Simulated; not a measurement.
Ideal-gas functions of `C=N[Si](O)(F)Cl` at 298.15 K and 1 bar, from a frequency run at PBE0-D4/def2-TZVP.

Molar mass 127.58 g/mol, point group C1 (symmetry number 1), electronic degeneracy 1, moments of inertia 173.856, 265.26, 310.98 u Å². Harmonic wavenumbers (cm⁻¹, unscaled): 86, 130, 163, 227, 257, 314, 327, 394, 521, 597, 757, 810, 921, 1001, 1140, 1225, 1526, 1774, 3006, 3089, 3931.

Use S(trans) = R[1.5 ln M + 2.5 ln T − 1.1517]; rotational temperatures θ = 24.2544 K / I; S(rot) = R[ln(√π/σ · √(T³/θAθBθC)) + 1.5]; for each mode x = 1.438777 ν̃/T, S = R[x/(eˣ − 1) − ln(1 − e⁻ˣ)] and H = RT x/(eˣ − 1); 1 cm⁻¹ = 0.0119627 kJ/mol; R = 8.31446 J/(mol·K).

Task: By hand: the entropy, in J/(mol·K).

Result: Translation 169.3. Rotation: θ = 0.1395, 0.0914, 0.078 K, giving 117.0. Vibration, mode by mode: 15.69, 12.33, 10.52, 7.96, 7.04, 5.61, 5.33, 4.12, 2.54, 1.90, 1.03, 0.83, 0.54, 0.39, 0.22, 0.16, 0.04, 0.02, 0.00, 0.00, 0.00, in all 76.3. Electronic 0.0. Sum 362.6 J/(mol·K).

Task: By hand: H − E and G − E in kJ/mol, counted from the electronic energy.

Result: Zero-point energy ½ × 22196 × 0.0119627 = 132.8; thermal vibration 12.7; translation, rotation and pV give 4 RT = 9.9. H − E = 155.4 kJ/mol, and G − E = 155.4 − 298.15 × 362.6/1000 = 47.3 kJ/mol.

Vibration gives 21 % of the entropy, 28.0 J/(mol·K) of it from the modes under 150 cm⁻¹: soft modes count most, and the harmonic formula is weakest for them. The sum counts one conformer and one mirror image; others add a mixing term.

Wall times of runs on this molecule (9 atoms): PBE0-D4/def2-TZVP relaxation, 56 s; PBE0-D4/def2-TZVP vibrational analysis, 2.2 min. They ran on 4 threads of Arm Neoverse V2. The hosts were shared, and the program was a development build.
